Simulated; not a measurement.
Results at the PBE0-D4/def2-TZVP geometry: HOMO energy (B3LYP/def2-TZVPP) -4.79 eV; HOMO energy (ωB97M-V/def2-TZVPP) -7.11 eV; LUMO energy (ωB97M-V/def2-TZVPP) 0.95 eV.

Each molecule was computed in one conformer, which needn't be the lowest.

(1) Which molecule gave them?
A. `C[O][Ag-][P+](C)(C)C`
B. `[OH][Ag-][P+](F)(F)F`
C. `C[S][Ag-][P+](C)(C)C`
D. `[BH3-][P+](C)(C)C`

Answers

(1) C. The others give `[OH][Ag-][P+](F)(F)F`: -6.76, -9.31, 0.18; `[BH3-][P+](C)(C)C`: -7.70, -10.10, 1.98; `C[O][Ag-][P+](C)(C)C`: -5.12, -7.66, 1.16.

B3LYP here is the variant with VWN-RPA as its local correlation; programs differ in this.

Wall time of a run on species here: PBE0-D4/def2-TZVP vibrational analysis, 89 s. It ran on 4 threads of Arm Neoverse V2. Shared host; development build.
